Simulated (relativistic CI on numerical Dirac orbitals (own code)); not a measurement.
# Forbidden transitions in Rn30+

Method of calculation: Dirac-Coulomb-Breit CI, orbitals from a KLI potential per configuration, model QED, unscaled Slater integrals (own radial code, finite nucleus).

Configuration list (outside the closed core [Ar] 3d10): 4s²4p⁶4d¹⁰4f¹⁰, 4s²4p⁶4d¹⁰4f⁹5s, 4s²4p⁶4d⁹4f¹¹, 4s²4p⁶4d¹⁰4f⁸5s², 4s²4p⁶4d⁸4f¹², 4s²4p⁵4d¹⁰4f¹¹, 4s4p⁶4d¹⁰4f¹¹, 4s²4p⁶4d¹⁰4f⁹6s, 4s²4p⁴4d¹⁰4f¹², 4p⁶4d¹⁰4f¹², 4s4p⁶4d⁹4f¹², 4s4p⁵4d¹⁰4f¹². Levels of other configurations are missing.

| λ vac (Å) | Lower | Upper | Type | A (s⁻¹) | log gf |
| --- | --- | --- | --- | --- | --- |
| 867.70 | 4s²4p⁶4d¹⁰4f¹⁰ ⁵I8 [1] | 4s²4p⁶4d¹⁰4f¹⁰ ³K7 [18] | M1 | 8.48e+02 | -5.84 |
| 918.64 | 4s²4p⁶4d¹⁰4f¹⁰ ⁵I8 [1] | 4s²4p⁶4d¹⁰4f¹⁰ ³L9 [16] | M1 | 5.69e+02 | -5.86 |
| 1029.8 | 4s²4p⁶4d¹⁰4f¹⁰ ³G5 [2] | 4s²4p⁶4d¹⁰4f¹⁰ ¹H5 [24] | M1 | 1.62e+03 | -5.55 |
| 1125.9 | 4s²4p⁶4d¹⁰4f¹⁰ ³G5 [2] | 4s²4p⁶4d¹⁰4f¹⁰ ³H6 [22] | M1 | 6.04e+02 | -5.83 |
| 1191.5 | 4s²4p⁶4d¹⁰4f¹⁰ ⁵I7 [4] | 4s²4p⁶4d¹⁰4f¹⁰ ¹I6 [23] | M1 | 3.15e+03 | -5.06 |
| 1206.1 | 4s²4p⁶4d¹⁰4f¹⁰ ⁵I8 [1] | 4s²4p⁶4d¹⁰4f¹⁰ ³K8 [8] | M1 | 5.29e+03 | -4.71 |
| 1304.9 | 4s²4p⁶4d¹⁰4f¹⁰ ⁵I7 [4] | 4s²4p⁶4d¹⁰4f¹⁰ ³H6 [22] | M1 | 7.80e+03 | -4.59 |
| 1595.7 | 4s²4p⁶4d¹⁰4f¹⁰ ⁵I7 [4] | 4s²4p⁶4d¹⁰4f¹⁰ ³K7 [18] | M1 | 7.33e+02 | -5.38 |
| 1613.7 | 4s²4p⁶4d¹⁰4f¹⁰ ³D2 [3] | 4s²4p⁶4d¹⁰4f¹⁰ ³F2 [17] | M1 | 2.27e+03 | -5.35 |
| 1858.9 | 4s²4p⁶4d¹⁰4f¹⁰ ³G5 [2] | 4s²4p⁶4d¹⁰4f¹⁰ ³G4 [12] | M1 | 4.12e+03 | -4.72 |
| 1870.2 | 4s²4p⁶4d¹⁰4f¹⁰ ³G5 [2] | 4s²4p⁶4d¹⁰4f¹⁰ ⁵G6 [11] | M1 | 6.30e+02 | -5.37 |
| 1879.0 | 4s²4p⁶4d¹⁰4f¹⁰ ³D2 [3] | 4s²4p⁶4d¹⁰4f¹⁰ ³D1 [14] | M1 | 3.70e+03 | -5.23 |
| 1901.9 | 4s²4p⁶4d¹⁰4f¹⁰ ⁵I8 [1] | 4s²4p⁶4d¹⁰4f¹⁰ ⁵I7 [4] | M1 | 5.64e+03 | -4.34 |
| 1907.7 | 4s²4p⁶4d¹⁰4f¹⁰ ³H6 [5] | 4s²4p⁶4d¹⁰4f¹⁰ ⁵G5 [15] | M1 | 1.96e+03 | -4.93 |
| 1915.6 | 4s²4p⁶4d¹⁰4f¹⁰ ³F4 [6] | 4s²4p⁶4d¹⁰4f¹⁰ ³F3 [20] | M1 | 1.86e+03 | -5.14 |
| 1937.1 | 4s²4p⁶4d¹⁰4f¹⁰ ³D2 [3] | 4s²4p⁶4d¹⁰4f¹⁰ ⁵F3 [13] | M1 | 1.58e+03 | -5.21 |
| 2178.2 | 4s²4p⁶4d¹⁰4f¹⁰ ³G5 [2] | 4s²4p⁶4d¹⁰4f¹⁰ ⁵I5 [9] | M1 | 1.45e+03 | -4.95 |
| 2291.7 | 4s²4p⁶4d¹⁰4f¹⁰ ⁵G6 [11] | 4s²4p⁶4d¹⁰4f¹⁰ ¹H5 [24] | M1 | 1.64e+03 | -4.85 |
| 2301.1 | 4s²4p⁶4d¹⁰4f¹⁰ ³F4 [7] | 4s²4p⁶4d¹⁰4f¹⁰ ⁵D4 [19] | M1 | 1.84e+03 | -4.88 |
| 2421.8 | 4s²4p⁶4d¹⁰4f¹⁰ ⁵I7 [4] | 4s²4p⁶4d¹⁰4f¹⁰ ⁵G6 [11] | M1 | 1.74e+03 | -4.70 |

Terms are leading LS components. Brackets give the number of a level in order of energy, since labels repeat. The list gives strong lines, with weight on those to low levels, among the lowest 200 of 2897 levels, so that lines to higher ones, which can be the strongest, are missing. Levels whose partners in the same complex of configurations lie outside the list can be far off, and so can their lines. Rates are taken at the computed energies, electric ones in the length gauge.

At this charge energies of transitions that change n are usually good to better than 1 %, and those within a shell (Δn = 0) to a few per cent. Terms inside the open d or f shell come out 10 to 20 % too wide with unscaled integrals.

LS names give the leading component of a level, which can be under half, so a name can repeat, a term be missing and a line seem to break the LS rules.

Cost: the calculation behind this took 2.1 s on one thread (processor not recorded).
